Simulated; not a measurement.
Trend from Ne to Rn: ionisation energy by Delta-SCF between NIST ground configurations, and size. Method: Dirac Kohn-Sham, PBEsol, spin-unpolarised, spherical densities, point nucleus; open shells are shared between the two j in proportion to 2j + 1; computed with a radial shooting solver on a logarithmic mesh with Libxc functionals.

| species | configuration | configuration of the ion | IE (eV) | NIST (eV) | kind | -e(HOMO) (eV) | outermost | <r> outermost (bohr) | r at 0.001 e/bohr^3 (bohr) |
|---|---|---|---|---|---|---|---|---|---|
| Ne | [Ne] | [He] 2s2 2p5 | 22.399 | 21.565 | exp. | 13.235 (2p3/2) | 2p3/2 | 0.982 | 2.98 |
| Ar | [Ar] | [Ne] 3s2 3p5 | 16.014 | 15.760 | exp. | 10.174 (3p3/2) | 3p3/2 | 1.67 | 3.74 |
| Kr | [Kr] | [Ar] 3d10 4s2 4p5 | 14.291 | 14.000 | exp. | 9.032 (4p3/2) | 4p3/2 | 1.96 | 4.03 |
| Xe | [Xe] | [Kr] 4d10 5s2 5p5 | 12.585 | 12.130 | exp. | 7.859 (5p3/2) | 5p3/2 | 2.35 | 4.40 |
| Rn | [Rn] | [Hg] 6p5 | 12.041 | 10.749 | exp. | 6.805 (6p3/2) | 6p3/2 | 2.59 | 4.57 |

Reference values: NIST Atomic Spectra Database (exp. = measured, semi-emp. = semi-empirical, theory = theoretical value adopted there). Spin polarisation and multiplet splitting are left out, so open shells lie too high by an amount that depends on their filling. Sharing an open shell by 2j + 1 raises it above the true ground level by a part of the spin-orbit splitting, which enters the differences from NIST.

Beside tabulated values, note that spin-unpolarised runs miss the spin-polarisation part of the exchange energy of open shells.

Time and hardware: 10 timed runs behind this took 0.04 to 0.18 s of wall time each (median 0.1 s), on one thread (processor not recorded).
